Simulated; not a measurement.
Reaction (substitution at a C–B bond): `O=CBBr` + `O[SiH2][SiH2]O` → `O=CO[SiH2][SiH2]O` + `BBr`

Gas-phase electronic energies from the program, PBE0-D4/def2-TZVP geometries. CBS: MP2 limit from def2 TZ/QZ plus the TZ coupled-cluster correction, frozen cores. DFT in def2-TZVPP. B3LYP here is the variant with VWN-RPA as its local correlation; programs differ in this. For Br outer-core shells are correlated without core-valence functions, which leaves a few kJ/mol of doubt a bond. Scalar relativity is left out up to krypton. One conformer a species, not always the lowest.

`O=CBBr`:

```xyz
6

O     1.684   -0.558   -0.062
C     0.761    0.165   -0.363
B    -0.573    0.004    0.464
Br   -2.072   -0.719   -0.436
H     0.853    0.861   -1.227
H    -0.653    0.247    1.624
```

`O[SiH2][SiH2]O`:

Z-matrix (Å, degrees):
```
Si
Si 1 2.355
O 1 1.666 2 99.0
H 1 1.492 2 114.6 3 -117.8
H 1 1.492 2 114.8 3 118.1
O 2 1.652 1 104.4 3 4.7
H 2 1.489 1 112.0 3 -115.1
H 2 1.488 1 112.5 3 123.9
H 3 0.958 1 118.7 2 -179.1
H 6 0.962 2 113.9 1 -4.7
```

`O=CO[SiH2][SiH2]O`:

Z-matrix (Å, degrees):
```
Si
Si 1 2.351
O 1 1.720 2 111.9
H 1 1.483 2 114.3 3 -114.9
H 1 1.486 2 112.6 3 119.7
O 2 1.642 1 111.2 3 -75.1
H 2 1.485 1 108.9 3 166.7
H 2 1.492 1 107.6 3 49.3
C 3 1.316 1 119.9 2 45.3
H 6 0.964 2 112.6 1 42.2
O 9 1.205 3 125.1 1 -1.9
H 9 1.099 3 111.8 1 178.2
```

`BBr`:

Z-matrix (Å, degrees):
```
B
Br 1 1.891
H 1 1.188 2 117.8
H 1 1.188 2 117.8 3 180.0
```

(1) Is it downhill or uphill in electronic energy at CCSD(T)/CBS, and by how much? (Estimate.)

(2) What do these levels give: PBE0-D4, B3LYP-D4, ωB97X-V, B2PLYP, r2SCAN, PBE0, B3LYP, MP2/def2-TZVPP, SCS-MP2/def2-TZVPP, HF/def2-QZVPP, SCS-MP2/def2-QZVPP, HF/CBS(def2)? (An estimate is asked.)

Largest T1 diagnostic among the species: 0.015.

## Answers

(1) The calculation gave: Downhill: ΔE = -54.8 kJ/mol.

(2) The calculation gave: PBE0-D4 -63.2, B3LYP-D4 -62.3, ωB97X-V -64.7, B2PLYP -59.3, r2SCAN -65.7, PBE0 -60.5, B3LYP -57.7, MP2/def2-TZVPP -58.7, SCS-MP2/def2-TZVPP -56.9, HF/def2-QZVPP -65.9, SCS-MP2/def2-QZVPP -54.5, HF/CBS(def2) -65.9 kJ/mol.

In def2-TZVPP, CCSD(T) changes the Hartree–Fock value by +7.3 kJ/mol (the triples alone add −2.0 kJ/mol) and MP2 changes it by +7.1 kJ/mol. The D4 term adds −4.6 kJ/mol with B3LYP and −2.7 kJ/mol with PBE0; it sums over pairs of atoms, weighted by their polarisabilities, and B3LYP, whose exchange is more repulsive, gets the larger term.

Wall-clock times of runs on species here (4 to 12 atoms): PBE0-D4/def2-TZVPP single point (4 runs), 1.4 to 8.5 s each on 2 threads, plus one NVIDIA H100 GPU for one of the runs; wB97X-V/def2-TZVPP single point (4 runs), 2.7 to 21 s each on 2 threads, plus one NVIDIA H100 GPU for one of the runs; CCSD(T)/def2-QZVPP single point, 42 s on 2 threads; PBE0-D4/def2-TZVP vibrational analysis (3 runs), 18 s to 4.5 min each on 2 threads. They ran on AMD EPYC 7571 or AMD EPYC 7R13 (where recorded). Some hosts and some GPUs were shared, and the program was a development build.
